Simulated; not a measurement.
All-electron atom: Pr+ in [Xe] 4f3 6s1. Calculated with a radial shooting solver on a logarithmic mesh with Libxc functionals: scalar-relativistic Kohn-Sham, PBEsol, spin-polarised, spherical densities, finite nucleus; open shells are filled with parallel spins first (spin-orbit coupling, left out, can overturn this in heavy ions); Fermi nuclear charge, rms radius 4.8919 fm.

Local quantities along the radius. ELF = 1/(1 + alpha^2) is the electron localisation function; alpha = (tau - tau_W)/tau_unif compares the Pauli kinetic energy density with that of the uniform gas (summed over spins); s = |grad rho|/(2 (3 pi^2)^(1/3) rho^(4/3)) is the reduced gradient; r v_xc is r times the local exchange-correlation potential of spin up (hartree bohr). tau is taken from the large components.

r (bohr)    ELF    alpha       s   r v_xc
0.002119  0.999  0.02657  0.6042  -0.1409
0.002487  0.999  0.02802  0.5795  -0.1573
0.002896  0.999  0.02986  0.5614  -0.1749
0.003371  0.999  0.03225  0.5481  -0.1946
0.003924  0.999  0.03540  0.5394  -0.2164
0.004568  0.998  0.03954  0.5352  -0.2404
0.005318  0.998  0.04505  0.5353  -0.2664
0.006192  0.997  0.05250  0.5399  -0.2942
0.007208  0.996  0.06276  0.5492  -0.3236
0.008391  0.994  0.07720  0.5633  -0.3539
0.009769  0.990  0.09808  0.5826  -0.3846
0.01137   0.984   0.1291  0.6072  -0.4147
0.01324   0.970   0.1765  0.6365  -0.4431
0.01554   0.939   0.2557  0.6709  -0.4699
0.01809   0.876   0.3765  0.7023  -0.4913
0.02106   0.758   0.5651  0.7230  -0.5081
0.02451   0.587   0.8385  0.7165  -0.5211
0.02854   0.424    1.165  0.6623  -0.5327
0.03322   0.334    1.411  0.5530  -0.5498
0.03867   0.335    1.409  0.4190  -0.5839
0.04502   0.422    1.171  0.3170  -0.6423
0.05241   0.563   0.8813  0.2807  -0.7158
0.06102   0.686   0.6765  0.3028  -0.7882
0.07104   0.744   0.5863  0.3605  -0.8472
0.0827    0.726   0.6136  0.4324  -0.8843
0.09627   0.619   0.7843  0.4920  -0.8969
0.113     0.439    1.132  0.4909  -0.8922
0.1315    0.336    1.407  0.3890  -0.9004
0.1531    0.382    1.272  0.2577  -0.9656
0.1782    0.549   0.9063  0.2175   -1.071
0.2075    0.702   0.6512  0.2785   -1.164
0.2416    0.755   0.5694  0.3997   -1.206
0.2812    0.683   0.6813  0.5515   -1.175
0.3274    0.427    1.158  0.6616   -1.083
0.3811    0.214    1.916  0.5303  -0.9935
0.4437    0.283    1.593  0.2344   -1.078
0.5166    0.575   0.8594  0.1818   -1.211
0.6014    0.737   0.5977  0.2978   -1.310
0.7001    0.726   0.6148  0.4546   -1.327
0.8215    0.576   0.8581  0.6138   -1.259
0.9564    0.370    1.304  0.6839   -1.159
1.113     0.290    1.564  0.6005   -1.098
1.296     0.400    1.224  0.4983   -1.106
1.509     0.597   0.8221  0.5343   -1.117
1.757     0.684   0.6794  0.6892   -1.090
2.045     0.623   0.7780  0.9251   -1.014
2.381     0.422    1.171   1.215  -0.9006
2.772     0.217    1.898   1.461  -0.7853
3.227     0.168    2.223   1.496  -0.7126
3.756     0.300    1.528   1.442  -0.7082
4.373     0.594   0.8262   1.678  -0.6736
5.132     0.807   0.4893   2.379  -0.5441
5.974     0.865   0.3957   3.583  -0.4374
6.955     0.836   0.4430   5.769  -0.3942
8.096     0.677   0.6906   10.19  -0.3411
9.426     0.309    1.495   20.02  -0.2372
10.97     0.047    4.509   44.18  -0.1335

On this mesh the ELF has minima near r = 0.033, 0.13, 0.38, 1.1, 3.2 bohr, which separate the shells, and maxima near 0.071 (0.74), 0.24 (0.76), 0.60 (0.74), 1.8 (0.68), 6.0 (0.86).

Timing: the run behind this took 0.24 s (wall time) on one thread (processor not recorded).
